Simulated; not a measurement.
`CC(=O)CC(C)=O` + `FC([SiH3])Br` → `CC(F)([SiH3])Br` + `CC(=O)CC=O`  (formal exchange of groups at a C–C bond)

Computed with an electronic-structure code on PBE0-D4/def2-TZVP structures; ΔE is electronic, products minus reactants. CCSD(T)/CBS adds triple-zeta CCSD(T) − MP2 to the extrapolated MP2 energy (def2 sets, frozen cores). Functionals use def2-TZVPP. B3LYP here is the variant with VWN-RPA as its local correlation; programs differ in this. For Br outer-core shells are correlated without core-valence functions, which leaves a few kJ/mol of doubt a bond. Scalar relativity is left out up to krypton. One conformer a species, not always the lowest.

```tsv
level	ΔE (eV)
r2SCAN-D4	0.17
B3LYP-D4	0.17
r2SCAN	0.17
PBE0	0.18
HF/def2-TZVPP	0.18
CCSD(T)/def2-TZVPP	0.14
MP2/def2-QZVPP	0.12
SCS-MP2/def2-QZVPP	0.13
```

(1) What does CCSD(T)/CBS give? (Best estimate.)

Largest T1 diagnostic among the species: 0.015.

Answers

(1) Computed: +0.13 eV. The listed levels differ from it by 0.04, 0.04, 0.04, 0.05, 0.05, 0.01, -0.01, 0.00 eV.

In def2-TZVPP, CCSD(T) changes the Hartree–Fock value by −0.05 eV (the triples alone add −0.01 eV) and MP2 changes it by −0.06 eV.

CCSD(T)/CBS has its own doubt, a few kJ/mol and more with outer-core shells, so smaller differences from it don't rank the levels.

Wall-clock times of runs on species here (8 to 15 atoms): PBE0-D4/def2-TZVPP single point (4 runs), 1.9 to 8 s each on 2 to 8 threads; PBE0-D4/def2-TZVP vibrational analysis (2 runs), 1.9 to 3.7 min each on 4 to 8 threads. They ran on various AMD EPYC, Arm Neoverse and Intel Xeon processors. The hosts were shared, and the program was a development build.
